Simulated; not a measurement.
Mulliken charges of CH3F2GaSe (`[F][Ga]([F])[CH2][SeH]`) from r2SCAN/def2-TZVPP (PBE0-D4/def2-TZVP geometry).

| atom | x (Å) | y (Å) | z (Å) | charge (e) |
| --- | --- | --- | --- | --- |
| F1 | 0.670 | -2.292 | 0.194 | -0.378 |
| Ga2 | 0.854 | -0.597 | 0.578 | 0.771 |
| F3 | 1.680 | -0.342 | 2.091 | -0.366 |
| C4 | 0.068 | 0.790 | -0.517 | -0.285 |
| Se5 | -1.840 | 0.671 | -0.033 | -0.076 |
| H6 | 0.390 | 1.778 | -0.192 | 0.125 |
| H7 | 0.197 | 0.692 | -1.591 | 0.129 |
| H8 | -2.018 | -0.701 | -0.531 | 0.079 |

By hand: the dipole of these point charges (1 e Å = 4.8032 D).

Σ q r = (-0.175, 0.511, -0.514) e Å, of length 0.746 e Å = 3.58 D.

How does the dipole of the full density compare? (Best estimate.)

The program gave: (-0.134, 0.449, -0.500) e Å, 3.29 D; the point charges give 1.09 times that, at 4° from its direction.

Point charges leave out the atoms' own dipoles, such as those of lone pairs, and Mulliken's split depends on the basis, so the close match here is no proof of good charges.

Wall-clock times of runs on this molecule (8 atoms): PBE0-D4/def2-TZVPP single point, 4.6 s; PBE0-D4/def2-TZVP relaxation, 1.8 min; PBE0-D4/def2-TZVP vibrational analysis, 3.2 min. They ran on 4 threads of Arm Neoverse V2. The hosts were shared with other jobs. The program was a development build.
